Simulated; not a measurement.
Species: AlH, net charge 0, singlet state. SMILES: [AlH]
Coordinates optimised at B3LYP-D3(BJ)/def2-TZVP:
```xyz
2

Al     0.0000     0.0000    -0.1187
H      0.0000     0.0000     1.5432
```
Charge 0, spin multiplicity 1.

Wanted: vertical ionisation energy (to the doublet state of charge +1; each state is the SCF solution reached for its spin; for the singlet the Hartree-Fock reference is unstable and T1 is 0.014), in eV. Correlated levels leave the core frozen; radicals and triplets are spin-unrestricted; no spin-orbit term is included. Non-relativistic. CBS marks a two-point X^-3 extrapolation of the correlation energy; Hartree-Fock from the larger set.

CCSD(T)/CBS(aug-cc-pV(T+d)Z,aug-cc-pV(Q+d)Z) gives 8.30 eV.

Question: Another calculation gave 8.13 eV. Which level was it?
A) B3LYP/def2-TZVPD
B) PBE/def2-TZVPD
C) r2SCAN/def2-TZVPD

Answer: B, PBE/def2-TZVPD. The others give 8.01 (r2SCAN), 8.25 (B3LYP) eV.
